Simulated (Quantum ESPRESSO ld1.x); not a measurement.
Hg3+, configuration [Kr] 4d10 4f14 5s1 5p6 5d10 (not the ground configuration). Calculated with ld1.x of Quantum ESPRESSO 7.5: Dirac Kohn-Sham, exchange-only B88, spin-unpolarised, spherical densities, point nucleus.

Normalised radial functions P(r) = r R(r) (large component), r in bohr:

```
   r/bohr * 4f5/2 (the largest magnitude, 1.45, reaches the edge; | marks zero)
 0.001692 *
 0.002585 *
  0.00395 *
 0.006036 *
 0.009223 *
  0.01409 *
  0.02154 *
  0.03291 *
  0.05029 | *
  0.07684 |    *
   0.1174 |              *
   0.1794 |                               *
   0.2742 |                                                  *
   0.4189 |                                                      *
   0.6402 |                                     *
   0.9782 |               *
    1.495 |  *
    2.284 *
     3.49 *
```

4f5/2: eigenvalue -135.24 eV, 0 radial nodes, <r> = 0.478 bohr, 90 % of the charge inside 0.764 bohr.

The run behind this took 0.73 s of wall time on one thread (processor not recorded).
